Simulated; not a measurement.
Rg0.5-, configuration [Rn] 5f14 6d10 7s(up 0.75, down 0.75) (fractional occupations, a model configuration).

All-electron calculation, scalar-relativistic Kohn-Sham, PBE, spin-polarised, spherical densities, finite nucleus; Fermi nuclear charge, rms radius 6.05 fm (estimated from 0.836 A^(1/3) + 0.57 fm). Program: a radial shooting solver on a logarithmic mesh with Libxc functionals.

Energy parts (hartree):
part                        energy
total                  -45781.2680
kinetic                 60105.2693
electron-nucleus      -121604.4098
Hartree                 16388.9117
exchange-correlation     -671.0392

Orbitals (lengths in bohr, moments of r in powers of bohr; r(max) is where P^2 peaks):
orbital  occ.  eigenvalue (hartree)      <r^2>    r(max)
1s          2             -6889.630  0.0001453  0.005403
2s          2             -1395.858   0.002114   0.03492
2p          6             -1055.752   0.002181   0.03224
3s          2             -372.7839    0.01374    0.1010
3p          6             -281.9218    0.01639    0.1092
3d         10             -225.6141    0.01399   0.09050
4s          2             -105.5522    0.06143    0.2238
4p          6             -76.14110    0.07744    0.2499
4d         10             -54.71078    0.08355    0.2526
4f         14             -34.66045    0.07576    0.2131
5s          2             -26.78498     0.2380    0.4468
5p          6             -17.03489     0.3188    0.5109
5d         10              -9.27739     0.4112    0.5624
5f         14              -2.17588     0.6210    0.6256
6s          2              -4.47951      1.007    0.8908
6p          6              -1.91634      1.611     1.084
6d         10              -0.09068      4.348     1.446
7s        1.5              -0.17120      8.132     2.173

The highest occupied level is 6d at -2.467 eV. The density falls to 0.001 e/bohr^3 at r = 4.54 bohr. Summed over all electrons, <r^2> = 85.32 bohr^2, which gives a Langevin (diamagnetic) susceptibility term of -67.6 x 10^-6 cm^3/mol. The electron density at the nucleus is 3.697e+07 e/bohr^3 (large components only).

Cost: the run behind this took 0.42 s on one thread (processor not recorded).
